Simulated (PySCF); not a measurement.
Members of one series of related molecules.

All values: B3LYP/def2-SVPD (PySCF) at GFN2-xTB geometries, gas phase, one conformer each. Core orbitals are frozen in the response; Δα² is half the sum of the squared differences of the principal polarisabilities.

Question: Rank by polarisability anisotropy Δα, highest first.
A. `[CH:1]#[C:2][CH2:3][S:4](=[O:5])(=[O:6])[Cl:7]` with C2–C3–S4–O5 -54°
B. `[O:1]=[S:2](=[O:3])([Cl:4])[CH2:5][C:6]([F:7])([F:8])[F:9]` with O1–S2–C5–C6 -68°
C. `[CH3:1][CH:2]([CH3:3])[S:4](=[O:5])(=[O:6])[Cl:7]` with C1–C2–S4–O5 175° (isopropylsulfonyl chloride)
D. `[O:1]=[S:2](=[O:3])([Cl:4])[CH:5]([F:6])[F:7]` with O1–S2–C5–F6 173°
E. `[CH2:1]=[CH:2][CH2:3][S:4](=[O:5])(=[O:6])[Cl:7]` with C1–C2–C3–S4 -102°, C2–C3–S4–O5 -45°
F. `[CH3:1]/[CH:2]=[CH:3]/[S:4](=[O:5])(=[O:6])[Cl:7]` with C2–C3–S4–O5 -148°

Answer: F (4.73 Å³), A (3.53 Å³), E (3.30 Å³), B (2.93 Å³), D (1.77 Å³), C (1.11 Å³).

Question: Rank by HOMO–LUMO gap, highest first.
A. `C#CCS(=O)(=O)Cl`
B. `O=S(=O)(c1ccsc1)Cl`
C. `CC(C)S(=O)(=O)Cl`
D. `O=S(=O)(Cl)C(F)(F)F`
E. `C=CCS(=O)(=O)Cl`

Answer: D (7.10 eV), C (6.97 eV), A (6.35 eV), E (6.16 eV), B (5.54 eV).

Question: Rank by HOMO energy, lowest first.
A. `C=CCS(=O)(=O)Cl`
B. `O=S(c1cscc1)(Cl)=O`
C. `C/C=C/S(=O)(=O)Cl`
D. `CCCS(=O)(=O)Cl`
E. `C=C(C)S(=O)(=O)Cl`
F. `O=S(=O)(Cl)CC(F)(F)F`

Answer: F (-9.37 eV), D (-8.82 eV), E (-8.68 eV), C (-8.55 eV), A (-8.14 eV), B (-7.84 eV).

All values together:

```json
{"SMILES": "C#CCS(=O)(=O)Cl", "change": "parent", "formula": "C3H3ClO2S", "μ (D)": "3.86", "HOMO (eV)": "-8.47", "LUMO (eV)": "-2.12", "α (Å³)": "11.07", "Δα (Å³)": "3.53", "electrons": "70", "α per electron (Å³)": "0.158"}
{"SMILES": "CCCS(=O)(=O)Cl", "change": "propargyl replaced by nPr", "formula": "C3H7ClO2S", "μ (D)": "4.29", "HOMO (eV)": "-8.82", "LUMO (eV)": "-1.89", "α (Å³)": "11.53", "Δα (Å³)": "2.15", "electrons": "74", "α per electron (Å³)": "0.156"}
{"SMILES": "CC(F)(F)S(=O)(=O)Cl", "change": "propargyl replaced by CF2CH3", "formula": "C2H3ClF2O2S", "μ (D)": "3.93", "HOMO (eV)": "-9.28", "LUMO (eV)": "-2.18", "α (Å³)": "10.13", "Δα (Å³)": "1.92", "electrons": "82", "α per electron (Å³)": "0.124"}
{"SMILES": "O=S(=O)(Cl)C(F)(F)F", "change": "propargyl replaced by CF3", "formula": "CClF3O2S", "μ (D)": "1.93", "HOMO (eV)": "-9.69", "LUMO (eV)": "-2.59", "α (Å³)": "8.56", "Δα (Å³)": "1.93", "electrons": "82", "α per electron (Å³)": "0.104"}
{"SMILES": "O=S(=O)(Cl)C1CC1", "change": "propargyl replaced by cPr", "formula": "C3H5ClO2S", "μ (D)": "4.54", "HOMO (eV)": "-8.82", "LUMO (eV)": "-1.76", "α (Å³)": "10.99", "Δα (Å³)": "3.05", "electrons": "72", "α per electron (Å³)": "0.153"}
{"SMILES": "O=S(=O)(Cl)C(F)F", "change": "propargyl replaced by CHF2", "formula": "CHClF2O2S", "μ (D)": "2.23", "HOMO (eV)": "-9.40", "LUMO (eV)": "-2.49", "α (Å³)": "8.48", "Δα (Å³)": "1.77", "electrons": "74", "α per electron (Å³)": "0.115"}
{"SMILES": "O=S(=O)(Cl)CC(F)(F)F", "change": "propargyl replaced by CH2CF3", "formula": "C2H2ClF3O2S", "μ (D)": "3.68", "HOMO (eV)": "-9.37", "LUMO (eV)": "-2.31", "α (Å³)": "10.17", "Δα (Å³)": "2.93", "electrons": "90", "α per electron (Å³)": "0.113"}
{"SMILES": "C=CCS(=O)(=O)Cl", "change": "propargyl replaced by allyl", "formula": "C3H5ClO2S", "μ (D)": "4.29", "HOMO (eV)": "-8.14", "LUMO (eV)": "-1.98", "α (Å³)": "11.49", "Δα (Å³)": "3.30", "electrons": "72", "α per electron (Å³)": "0.160"}
{"SMILES": "O=S(=O)(Cl)c1ccsc1", "change": "propargyl replaced by 3-thienyl", "formula": "C4H3ClO2S2", "μ (D)": "4.82", "HOMO (eV)": "-7.84", "LUMO (eV)": "-2.29", "α (Å³)": "15.38", "Δα (Å³)": "6.26", "electrons": "92", "α per electron (Å³)": "0.167"}
{"SMILES": "CC(C)S(=O)(=O)Cl", "change": "propargyl replaced by iPr", "formula": "C3H7ClO2S", "μ (D)": "4.56", "HOMO (eV)": "-8.75", "LUMO (eV)": "-1.78", "α (Å³)": "11.49", "Δα (Å³)": "1.11", "electrons": "74", "α per electron (Å³)": "0.155"}
{"SMILES": "C=C(C)S(=O)(=O)Cl", "change": "propargyl replaced by isopropenyl", "formula": "C3H5ClO2S", "μ (D)": "4.52", "HOMO (eV)": "-8.68", "LUMO (eV)": "-2.23", "α (Å³)": "11.57", "Δα (Å³)": "2.71", "electrons": "72", "α per electron (Å³)": "0.161"}
{"SMILES": "C/C=C/S(=O)(=O)Cl", "change": "propargyl replaced by propenyl", "formula": "C3H5ClO2S", "μ (D)": "5.27", "HOMO (eV)": "-8.55", "LUMO (eV)": "-2.19", "α (Å³)": "11.92", "Δα (Å³)": "4.73", "electrons": "72", "α per electron (Å³)": "0.166"}
```

Conformers: `[CH:1]#[C:2][CH2:3][S:4](=[O:5])(=[O:6])[Cl:7]` with C2–C3–S4–O5 -54°; `[CH3:1][CH2:2][CH2:3][S:4](=[O:5])(=[O:6])[Cl:7]` with C1–C2–C3–S4 76°, C2–C3–S4–O5 176°; `[CH3:1][C:2]([F:3])([F:4])[S:5](=[O:6])(=[O:7])[Cl:8]` with C1–C2–S5–O6 48°; `[O:1]=[S:2](=[O:3])([Cl:4])[CH:5]1[CH2:6][CH2:7]1` with O1–S2–C5–C6 113°; `[O:1]=[S:2](=[O:3])([Cl:4])[CH:5]([F:6])[F:7]` with O1–S2–C5–F6 173°; `[O:1]=[S:2](=[O:3])([Cl:4])[CH2:5][C:6]([F:7])([F:8])[F:9]` with O1–S2–C5–C6 -68°; `[CH2:1]=[CH:2][CH2:3][S:4](=[O:5])(=[O:6])[Cl:7]` with C1–C2–C3–S4 -102°, C2–C3–S4–O5 -45°; `[O:1]=[S:2](=[O:3])([Cl:4])[c:5]1[cH:6][cH:7][s:8][cH:9]1` with O1–S2–C5–C6 -26°; `[CH3:1][CH:2]([CH3:3])[S:4](=[O:5])(=[O:6])[Cl:7]` with C1–C2–S4–O5 175°; `[CH2:1]=[C:2]([CH3:3])[S:4](=[O:5])(=[O:6])[Cl:7]` with C1–C2–S4–O5 -4°; `[CH3:1]/[CH:2]=[CH:3]/[S:4](=[O:5])(=[O:6])[Cl:7]` with C2–C3–S4–O5 -148°.

Q: Give the shifts from the parent, `C#CCS(=O)(=O)Cl`.

A: 
```tsv
SMILES	change in μ (D)	change in HOMO (eV)	change in LUMO (eV)	change in mean α (Å³)
CCCS(=O)(=O)Cl	+0.43	-0.35	+0.23	+0.46
CC(F)(F)S(=O)(=O)Cl	+0.07	-0.81	-0.06	-0.94
O=S(=O)(Cl)C(F)(F)F	-1.93	-1.22	-0.47	-2.51
O=S(=O)(Cl)C1CC1	+0.68	-0.35	+0.36	-0.08
O=S(=O)(Cl)C(F)F	-1.63	-0.93	-0.37	-2.59
O=S(=O)(Cl)CC(F)(F)F	-0.18	-0.90	-0.19	-0.90
C=CCS(=O)(=O)Cl	+0.43	+0.33	+0.14	+0.42
O=S(=O)(Cl)c1ccsc1	+0.96	+0.63	-0.17	+4.31
CC(C)S(=O)(=O)Cl	+0.70	-0.28	+0.34	+0.42
C=C(C)S(=O)(=O)Cl	+0.66	-0.21	-0.11	+0.50
C/C=C/S(=O)(=O)Cl	+1.41	-0.08	-0.07	+0.85
```

Q: How closely does the mean polarisability follow the number of electrons in this set?

A: The correlation coefficient is 0.22; α per electron runs from 0.104 to 0.167 Å³.

Run times: 12 timed runs behind this (TDDFT B3LYP/def2-SVPD; inputs of 8 to 14 atoms) took 22 s to 2.2 min of wall time each (median 37 s), on one thread of various Arm Neoverse and Intel Xeon processors (where recorded). Some hosts were shared with other jobs.
